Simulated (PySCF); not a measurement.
Method: r2SCAN-D4/def2-TZVP // r2SCAN-D4/def2-SVP (PySCF 2.14.0). Isolated molecules, 0 K electronic values unless said otherwise. One relaxed conformer stands for a flexible species; it need not be the lowest. Excitations are Tamm–Dancoff values on a coarser integration grid. The basis has no diffuse functions, so Rydberg states are missing or too high.

Reference species (SMILES): `[CH2](C)[Sn]([NH2])([NH2])[NH2]` (neutral, multiplicity 1).

The S1 oscillator strength comes out as 0.048, the HOMO–LUMO gap comes out as 5.17 eV and the S1 excitation (TDA) is 5.38 eV. The HOMO is -5.85 eV.

Changed species: `C[CH2][Sn]([NH2])([NH2])[CH2]C` (2 of 4 NH2 replaced by C2H5; the reference has 1 of 4 NH2 replaced by C2H5).

Question: What does the change do to the S1 oscillator strength, HOMO–LUMO gap, S1 excitation (TDA) and HOMO?

Answer: the S1 oscillator strength increases by 0.052, to 0.100; the HOMO–LUMO gap rises by 0.15 eV, to 5.32 eV; the S1 excitation (TDA) rises by 0.17 eV, to 5.55 eV; the HOMO rises by 0.14 eV, to -5.71 eV.
